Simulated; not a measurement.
Reactions of H4O3SSi, SMILES `O[Si](O)(O)S`.

Isolated molecules relaxed with PBE0-D4/def2-TZVP; ΔE leaves out vibrations. CCSD(T)/CBS is the MP2 limit (def2-TZVPP, def2-QZVPP) plus CCSD(T) − MP2 in def2-TZVPP, frozen cores. This one scheme is used for every species, atoms too. Open shells (•) are unrestricted, without spin–orbit coupling. Spin–orbit coupling would lower the free atoms: a little for O, S, Si. def2 core potentials past Kr. For In outer-core shells are correlated without core-valence functions, so the limit isn't a true one: a few kJ/mol of doubt a bond, and 10 to 20 or more in all where bonds break to atoms. Each species was taken in one conformer, which may not be the lowest. Close contacts that the SMILES don't draw, and that count in the energies: O···In 2.38 Å in `[CH3][In]([F])[O][Si](O)(O)O`.

Q: Order these by ΔE at CCSD(T)/CBS, lowest first. (Estimate.)
A. `O[Si](O)(O)S` + `[CH3][In]([OH])[F]` → `[CH3][In]([F])[O][Si](O)(O)O` + H₂S
B. `O[Si](O)(O)S` → `OO` + `O[Si]S`
C. `O[Si](O)(O)S` + CH₃OH → `CO[Si](O)(O)O` + H₂S
D. `O[Si](O)(O)S` → 4 H• + 3 O• + S• + Si•
E. `O[Si](O)(O)S` + H₂ → `O[SiH](O)O` + H₂S
F. `O[Si](O)(O)S` → H• + `O[Si](O)(O)[S]`•
G. `O[Si](O)(O)S` + H₂ → `O[SiH](O)S` + H₂O
H. `O[Si](O)(O)S` → `[SH]`• + `O[Si](O)O`•

A: A (-112.6 kJ/mol), C (-49.1 kJ/mol), E (+44.7 kJ/mol), G (+97.8 kJ/mol), F (+401.1 kJ/mol), H (+421.6 kJ/mol), B (+717.2 kJ/mol), D (+3527.5 kJ/mol).

Largest T1 diagnostic: 0.016, for `[CH3][In]([OH])[F]`.

Wall-clock times of runs on species here (2 to 14 atoms): PBE0-D4/def2-TZVPP single point (15 runs), 0.05 to 13 s each on 2 to 4 threads, plus one NVIDIA H100 GPU for one of the runs; PBE0-D4/def2-TZVP vibrational analysis (15 runs), 0.15 s to 3.2 min each on 2 to 4 threads, plus one NVIDIA H100 GPU for one of the runs. They ran on various AMD EPYC and Arm Neoverse processors (where recorded). Some hosts and some GPUs were shared with other jobs. The program was a development build.
